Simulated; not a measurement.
`CC[N](C)[AlH2]` and `CC[N](C)[InH2]` differ in one element.

PBE0-D4/def2-TZVP geometries, multiplicity 1. Each molecule was computed in one conformer, which needn't be the lowest.

Elements past krypton have def2 core potentials.

| property | `CC[N](C)[AlH2]` |
| --- | --- |
| HOMO energy (ωB97M-V/def2-TZVPP) / eV | -8.75 |
| zero-point energy (PBE0-D4/def2-TZVP) / kJ/mol | 326.6 |
| size of the dipole moment (ωB97M-V/def2-TZVPP) / D | 1.19 |
| HOMO–LUMO gap (PBE0/def2-TZVPP) / eV | 5.74 |
| LUMO energy (PBE/def2-TZVPP) / eV | -1.47 |
| size of the dipole moment (PBE/def2-TZVPP) / D | 1.39 |

What does the change do to each property? (Best estimate.)

The program gave:
```csv
property,`CC[N](C)[InH2]`,shift
HOMO energy (ωB97M-V/def2-TZVPP) / eV,-8.20,0.55
zero-point energy (PBE0-D4/def2-TZVP) / kJ/mol,320.1,-6.5
size of the dipole moment (ωB97M-V/def2-TZVPP) / D,0.40,-0.79
HOMO–LUMO gap (PBE0/def2-TZVPP) / eV,4.77,-0.97
LUMO energy (PBE/def2-TZVPP) / eV,-1.84,-0.37
size of the dipole moment (PBE/def2-TZVPP) / D,0.74,-0.65
```

With PBE0 the HOMO rises by 0.52 eV and the LUMO falls by 0.45 eV, so the gap narrows by about 0.97 eV. PBE moves the HOMO by 0.44 eV and ωB97M-V by 0.55 eV. Dipoles are sizes alone; their direction can turn.

Positive LUMOs are unbound, so they and the gaps depend on the basis.

Wall-clock times of runs on species here (15 atoms): PBE0-D4/def2-TZVPP single point (2 runs), 2.8 to 2.9 s each; B97M-V/def2-TZVPP single point (2 runs), 7.5 to 8.5 s each; PBE0-D4/def2-TZVP relaxation (2 runs), 18 to 28 s each; PBE0-D4/def2-TZVP vibrational analysis (2 runs), 3 to 3.1 min each. They ran on 4 to 8 threads of Arm Neoverse V2 (where recorded). Some hosts were shared, and the program was a development build.
